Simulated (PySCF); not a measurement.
Delta-SCF ions had no search for a lower state. Excitations are Tamm–Dancoff values on a coarser integration grid. The basis has no diffuse functions, so Rydberg states are missing or too high.

CH$_{6}$O$_{2}$Si, SMILES `O[SiH](O)C` (O–Si–O–H torsion 118°, O–Si–O–H torsion -51°) (charge 0, multiplicity 1)

Computed with PBE-D3(BJ)/def2-TZVP // B3LYP-D3(BJ)/def2-TZVP (PySCF 2.14.0).

```yaml
HOMO: -6.87 eV
dipole_moment: 1.66 D
HOMO–LUMO gap: 6.75 eV
LUMO: -0.12 eV
S1 excitation (TDA): 6.87 eV
S1 oscillator strength: 0.012
brightest of the four lowest singlets (TDA): 7.81 eV
T1 excitation (TDA): 6.61 eV
S1–T1 gap (TDA): 0.26 eV
vertical ionisation energy (Delta-SCF): 10.05 eV
total_energy: -481.4949 Ha
cost: very roughly 80 core-seconds
```

```xyz
10

C     -1.1966    -0.0074     0.7664
Si     0.2486    -0.0715    -0.3883
O      1.1300     1.3244    -0.2916
O      1.1537    -1.3597     0.0949
H     -1.7473    -0.9498     0.7557
H     -0.8569     0.1759     1.7879
H     -1.8816     0.7951     0.4863
H     -0.1662    -0.2300    -1.8078
H      1.2967     1.8077    -1.1030
H      2.0195    -1.4847    -0.3006
```
Charge 0, spin multiplicity 1.
